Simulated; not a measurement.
Reactions of C3H6AlFSi (`F[C]1=C([SiH3])[CH2][AlH]1`).

Program: an electronic-structure code. Geometries: PBE0-D4/def2-TZVP. ΔE: electronic, gas phase. CBS: MP2 limit from def2 TZ/QZ plus the TZ coupled-cluster correction, frozen cores. This one scheme is used for every species. Functionals use def2-TZVPP. Elements past krypton have def2 core potentials. For Sn, Te outer-core shells are correlated without core-valence functions, which leaves a few kJ/mol of doubt a bond. Each species was taken in one conformer, which may not be the lowest.

```csv
reaction,CCSD(T)/CBS(def2) (kJ/mol)
`F[C]1=C([SiH3])[CH2][AlH]1` + `[NH2][SnH3]` → `[SiH3][NH][SnH3]` + `F[C]1=C[CH2][AlH]1`,-49
`F[C]1=C([SiH3])[CH2][AlH]1` + `N[SiH2]O[SiH3]` → `[SiH3]N[SiH2]O[SiH3]` + `F[C]1=C[CH2][AlH]1`,-46
`F[C]1=C([SiH3])[CH2][AlH]1` + `OB(O)[TeH]` → `OB(O)[Te][SiH3]` + `F[C]1=C[CH2][AlH]1`,-58
`F[C]1=C([SiH3])[CH2][AlH]1` + `O=C[SiH](O)Cl` → `O=C[SiH](Cl)O[SiH3]` + `F[C]1=C[CH2][AlH]1`,-94
`F[C]1=C([SiH3])[CH2][AlH]1` + `BN` → `BN[SiH3]` + `F[C]1=C[CH2][AlH]1`,?
`F[C]1=C([SiH3])[CH2][AlH]1` + `C=C[SiH2]N` → `C=C[SiH2]N[SiH3]` + `F[C]1=C[CH2][AlH]1`,?
```

(1) Fill in the missing values. (An estimate is asked.)

Largest T1 diagnostic: 0.014, for `O=C[SiH](O)Cl`.

## Answers

(1) The program gave: `F[C]1=C([SiH3])[CH2][AlH]1` + `BN` → `BN[SiH3]` + `F[C]1=C[CH2][AlH]1`: -28.3 kJ/mol; `F[C]1=C([SiH3])[CH2][AlH]1` + `C=C[SiH2]N` → `C=C[SiH2]N[SiH3]` + `F[C]1=C[CH2][AlH]1`: -47.8 kJ/mol.

Wall times of runs on species here (6 to 14 atoms): PBE0-D4/def2-TZVPP single point (14 runs), 0.65 to 6.5 s each on 2 to 4 threads, plus one NVIDIA H100 GPU for one of the runs; PBE0-D4/def2-TZVP vibrational analysis (12 runs), 9 s to 5.3 min each on 2 to 4 threads. They ran on various AMD EPYC, Arm Neoverse and Intel Xeon processors (where recorded). Some hosts and some GPUs were shared, so the times are rough. The program was a development build.
